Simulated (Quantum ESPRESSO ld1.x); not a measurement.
All-electron atom: the nickel ion Ni19+ in [He] 2s2 2p5. All-electron calculation, non-relativistic Kohn-Sham, LDA (Slater exchange, VWN5 correlation), spin-polarised, spherical densities, point nucleus; open shells are filled with parallel spins first. Program: ld1.x of Quantum ESPRESSO 7.5.

Normalised radial functions P(r) = r R(r), r in bohr:

```
   r/bohr * 1s up, o 2s up, + 2s down (the largest magnitude, 3.85, reaches the edge; | marks zero, & curves that meet)
 0.001973                             |&  *
 0.002172                             |&  *
 0.002391                             |&   *
 0.002653                             | &  *
  0.00292                             | &  *
 0.003214                             | &   *
 0.003538                             | &    *
 0.003894                             | &    *
 0.004287                             | &     *
 0.004757                             |  &     *
 0.005236                             |  &     *
 0.005764                             |  &      *
 0.006344                             |  &       *
 0.006984                             |   &       *
 0.007687                             |   &        *
  0.00853                             |   &         *
 0.009389                             |    &         *
  0.01034                             |    &          *
  0.01138                             |    &           *
  0.01252                             |     &           *
  0.01378                             |     &            *
  0.01517                             |     &             *
  0.01684                             |      &             *
  0.01853                             |      &               *
   0.0204                             |      &                *
  0.02246                             |      &                 *
  0.02472                             |      &                 *
  0.02721                             |      +o                 *
  0.03019                             |      &                   *
  0.03323                             |      &                   *
  0.03658                             |      &                   *
  0.04027                             |      &                   *
  0.04433                             |     &                   *
  0.04879                             |    &                    *
  0.05414                             |   &                    *
  0.05959                             |  &                   *
   0.0656                             | &                   *
  0.07221                             &                   *
  0.07948                            &|                 *
  0.08749                          &  |               *
  0.09708                        &    |             *
   0.1069                      &      |           *
   0.1176                    &        |         *
   0.1295                  &          |       *
   0.1425                 &           |     *
   0.1569               o+            |   *
   0.1727               &             |  *
   0.1916              &              | *
   0.2109              &              |*
   0.2322              &              |*
   0.2556               &             |*
   0.2813                &            *
   0.3097                  &          *
   0.3436                   &         *
   0.3782                     &       *
   0.4164                       &     *
   0.4583                        &    *
   0.5045                          &  *
   0.5553                           & *
   0.6162                            &*
   0.6783                            &*
   0.7466                             &
   0.8218                             &
```

1s up: eigenvalue -8931.5 eV, 0 radial nodes, <r> = 0.0549 bohr, 90 % of the charge inside 0.0977 bohr. 2s up: eigenvalue -1704.3 eV, 1 radial node at r = 0.0741 bohr, <r> = 0.241 bohr, 90 % of the charge inside 0.370 bohr. 2s down: eigenvalue -1696.9 eV, 1 radial node at r = 0.0740 bohr, <r> = 0.241 bohr, 90 % of the charge inside 0.371 bohr.

The run behind this took 0.76 s of wall time on one thread (processor not recorded).
